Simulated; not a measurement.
The numbers below are computed, except where a source is named.
Dispersion coefficients C6 (hartree bohr^6) between ground-configuration atoms and ions, from the Casimir-Polder integral (3/pi) of alpha_A(iw) alpha_B(iw). Level of theory: scalar-relativistic Kohn-Sham, exchange-only LDA, spin-polarised, spherical densities, finite nucleus; open shells are filled with parallel spins first (spin-orbit coupling, left out, can overturn this in heavy ions); Fermi nuclear charge, rms radius of each element as measured or else 0.836 A^(1/3) + 0.57 fm (a radial shooting solver on a logarithmic mesh with Libxc functionals). Response by self-consistent Sternheimer equations with the Hartree and adiabatic exchange-only LDA kernel, the relativistic mass of each level held fixed and spin-orbit coupling left out. For heavy and open-shell atoms this level of theory can miss by tens of per cent.

\begin{tabular}{lrrrr}
C6 & Sb2+ & Zn2+ & V & Md+ \\ \hline
Sb2+ & 97.94 &  &  &  \\
Zn2+ & 27.30 & 8.552 &  &  \\
V & 272.2 & 64.63 & 1035 &  \\
Md+ & 190.2 & 49.91 & 621.8 & 401.6 \\
\end{tabular}

Static polarisabilities (bohr^3): Sb2+ ([Kr] 4d10 5s2 5p1) 15.53, Zn2+ ([Ar] 3d10) 3.143, V ([Ar] 3d3 4s2) 96.80, Md+ ([Rn] 5f13 7s1) 47.33. The combination rule 2 Ca Cb / ((alpha_b/alpha_a) Ca + (alpha_a/alpha_b) Cb) gives 26.98 for Zn2+-Sb2+, against 27.30 from the integral.

Cost: 4 timed runs behind this needed 1.1 to 6.9 s of wall time each, on one thread (processor not recorded).
